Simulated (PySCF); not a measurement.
# Electron correlation in Cr²⁺ (chromium, charge +2)

[Ar] 3d3 4s1, high-spin 5F determinant (an excited configuration). All numbers are calculated (PySCF 2.14, scalar relativity by spin-free X2C-1e, in x2c-QZVPPall). Frozen: [Ne]; 12 electrons correlated.

```json
{"level": "CCSD", "correlation energy (mhartree)": "-349.56"}
{"level": "(T)", "correlation energy (mhartree)": "-7.15"}
{"level": "CCSD(T)", "correlation energy (mhartree)": "-356.71"}
```

Diagnostics: T1 = 0.0065, D1 = 0.0259, largest double amplitude 0.033.

Cost of the coupled-cluster step: roughly 29 core-seconds, for 12 correlated electrons.

This basis was not built for core-valence correlation, so the inner-shell part is incomplete.
